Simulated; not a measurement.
Task: Th IV, 87 electrons, occupied as [Rn] 5f0.75 6d0.25 (fractional occupations, a model configuration). All-electron calculation, Dirac Kohn-Sham, PBE, spin-unpolarised, spherical densities, point nucleus; open shells are shared between the two j in proportion to 2j + 1. Program: a radial shooting solver on a logarithmic mesh with Libxc functionals. Some entries of the table are withheld. Estimate them.

orbital      occ.  eigenvalue (hartree)  r(max) (bohr)
1s1/2           2             -4036.407            (1)
2s1/2           2             -748.1980        0.05016
2p1/2           2                   (2)        0.03601
2p3/2           4                   (3)        0.04469
3s1/2           2             -187.9858         0.1414
3p1/2           2             -175.5795         0.1311
3p3/2           4             -146.6655         0.1484
3d3/2           4             -126.9374         0.1144
3d5/2           6             -121.0079         0.1190
4s1/2           2             -47.77136         0.3154
4p1/2           2             -42.22810         0.3116
4p3/2           4             -34.77694         0.3455
4d3/2           4                   (4)            (5)
4d5/2           6                   (6)            (7)
4f5/2           6             -12.93405         0.2942
4f7/2           8             -12.58297         0.2986
5s1/2           2             -11.05227         0.6608
5p1/2           2              -8.94614         0.6821
5p3/2           4              -7.24195         0.7540
5d3/2           4              -4.17165         0.8222
5d5/2           6              -3.92196         0.8462
6s1/2           2              -2.41026          1.420
6p1/2           2              -1.80739          1.554
6p3/2           4              -1.51946          1.738
5f5/2    0.321429                   (8)          1.151
5f7/2    0.428571                   (9)          1.174
6d3/2         0.1              -0.81628          2.256
6d5/2        0.15              -0.78914          2.330
7s1/2           0              -0.77770          3.190
7p1/2           0              -0.61979          3.648
7p3/2           0              -0.56099          4.002

Result: 
(1) 1s1/2 r(max) (bohr): 0.008435
(2) 2p1/2 eigenvalue (hartree): -720.7926
(3) 2p3/2 eigenvalue (hartree): -594.5610
(4) 4d3/2 eigenvalue (hartree): -25.92348
(5) 4d3/2 r(max) (bohr): 0.3338
(6) 4d5/2 eigenvalue (hartree): -24.54619
(7) 4d5/2 r(max) (bohr): 0.3436
(8) 5f5/2 eigenvalue (hartree): -0.86913
(9) 5f7/2 eigenvalue (hartree): -0.84523

Run time: the calculation behind this took 0.28 s (wall time) on one thread (processor not recorded).
